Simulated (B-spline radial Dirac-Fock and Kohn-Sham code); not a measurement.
Model: Dirac-Fock (average of configuration) total-energy differences with a finite nucleus, the Breit interaction including its frequency dependence, and self-energy and vacuum-polarisation corrections. Program: a radial atomic solver. Free neutral atoms.

Task: Order these X-ray lines by photon energy, lowest first.
A. Hf Lγ1
B. Au Lα2
C. Tl Lα1
D. Hf Lγ5
E. Os Lγ3
F. Rn Lα2

Result: B (9626.9 eV), D (10196.3 eV), C (10266.8 eV), A (10512.8 eV), F (11596.6 eV), E (12499.7 eV).

Values without a named source are computed, but for edge energies of neutral atoms, which are taken from tables.
